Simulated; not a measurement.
Species: C$_{2}$HCl$_{2}$F$_{2}$, net charge 0, doublet state. It need not be the lowest isomer of its formula. SMILES: F[C](F)C(Cl)Cl
Geometry from a B3LYP-D3(BJ)/def2-TZVP optimisation:
```xyz
7

C     -1.1571     0.0666    -0.3312
F     -1.7710    -0.8928    -1.0133
F     -1.6445     0.1743     0.8906
C      0.3170     0.1063    -0.4927
Cl     1.1054    -1.3186     0.3148
Cl     0.9658     1.6362     0.1317
H      0.5688     0.0311    -1.5443
```
Charge 0, spin multiplicity 2.

Computed values are from the program. Valence correlation only, unless marked. UHF or UKS for open shells. No spin-orbit coupling. Non-relativistic. Basis-set limits of correlation are two-point, X^-3; Hartree-Fock from the larger set. The bracket is a focal-point correction in the basis named.

**Question.** What is the dipole moment at CCSD(T)/aug-cc-pV(D+d)Z?

**Answer.** 1.33 D.

**Question.** What is the total energy at RI-MP2/CBS(cc-pV(T+d)Z,cc-pV(Q+d)Z)+[CCSD(T)-MP2]/cc-pV(T+d)Z?

**Answer.** -1195.7471 Eh.

**Question.** What is the T1 diagnostic at CCSD/cc-pV(T+d)Z?

**Answer.** 0.014.

**Question.** What is the atomisation energy De at RI-MP2/CBS(cc-pV(T+d)Z,cc-pV(Q+d)Z)+[CCSD(T)-MP2]/cc-pV(T+d)Z?

**Answer.** 577.3 kcal/mol.
